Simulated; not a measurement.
Reactions of C4H11BO, SMILES `CCB(O)CC`.

Calculated with an electronic-structure code (gas phase, PBE0-D4/def2-TZVP geometries, no zero-point term in ΔE). CBS: MP2 limit from def2 TZ/QZ plus the TZ coupled-cluster correction, frozen cores. This one scheme is used for every species. Functionals use def2-TZVPP. One conformer a species, not always the lowest.

```json
{"reaction": "`CCB(O)CC` + `C=CCCO` → `CCB(O)O` + `C=CCCCC`", "PBE-D4 (eV)": "-1.83"}
{"reaction": "`CCB(O)CC` + `CO[Si](F)(F)S` → `CO[Si](F)(F)SC` + `CCB(C)O`", "PBE-D4 (eV)": "-0.11"}
{"reaction": "`CCB(O)CC` + `CC(C)(C)S` → `CCB(O)S` + `CCC(C)(C)C`", "PBE-D4 (eV)": "-0.84"}
{"reaction": "`CCB(O)CC` + H₂S → `CCB(O)S` + ethane", "PBE-D4 (eV)": "-0.86"}
{"reaction": "`CCB(O)CC` + `N[Si](O)(O)F` → `CCB(O)O` + `CC[Si](N)(O)F`", "PBE-D4 (eV)": "-0.32"}
{"reaction": "`CCB(O)CC` → `CCBO` + ethylene", "PBE-D4 (eV)": "1.58"}
```

(1) Give the CCSD(T)/CBS values in the same order. (Best estimate.)

Largest T1 diagnostic: 0.012, for `CCB(O)S`.

## Answers

(1) The program gave: -1.93, -0.06, -0.85, -0.81, -0.22, 1.49 eV.

Wall times of runs on species here: PBE0-D4/def2-TZVP vibrational analysis (10 runs), 2.9 s to 5.1 min each. They ran on 2 to 4 threads of various AMD EPYC, Arm Neoverse and Intel Xeon processors (where recorded). Some shared hosts; development build.
